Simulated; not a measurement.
Ionisation of neutral seaborgium, [Rn] 5f14 6d4 7s2, to [Rn] 5f14 6d3 7s2 as the strength of local exchange is varied. Calculated with a radial shooting solver on a logarithmic mesh with Libxc functionals: scalar-relativistic Kohn-Sham, Slater X-alpha exchange (alpha = 2/3 is LDA exchange), no correlation, spin-polarised, spherical densities, finite nucleus; open shells are filled with parallel spins first (spin-orbit coupling, left out, can overturn this in heavy ions); Fermi nuclear charge, rms radius 5.97 fm (estimated from 0.836 A^(1/3) + 0.57 fm).

| alpha | E(Sg) (hartree) | exchange (hartree) | IE (eV) | -e of the level emptied (eV) | <r> of it (bohr) |
|---|---|---|---|---|---|
| 0.588 | -40354.2099 | -513.9120 | 6.669 | 2.929 (6d) | 2.427 |
| 0.667 | -40424.0892 | -584.0284 | 7.575 | 3.699 (6d) | 2.352 |
| 0.682 | -40437.3719 | -597.3701 | 7.753 | 3.853 (6d) | 2.339 |
| 0.763 | -40509.1785 | -669.5724 | 8.744 | 4.716 (6d) | 2.272 |
| 0.789 | -40532.2561 | -692.8045 | 9.072 | 5.006 (6d) | 2.252 |
| 0.818 | -40558.0129 | -718.7494 | 9.445 | 5.336 (6d) | 2.231 |
| 1.02 | -40737.9005 | -900.4084 | 12.214 | 7.835 (6d) | 2.099 |
| 1.033 | -40749.5060 | -912.1555 | 12.402 | 8.008 (6d) | 2.092 |

NIST Atomic Spectra Database: 7.8 +/- 0.5 eV (semi-empirical). The Delta-SCF value meets it near alpha = 0.69. Open shells are spherical and high-spin; term and fine-structure splittings are not resolved. Spin-orbit splitting is averaged out at the scalar-relativistic level.

Run times: 16 timed runs behind this needed 0.3 to 0.33 s of wall time each (median 0.32 s), on one thread (processor not recorded).
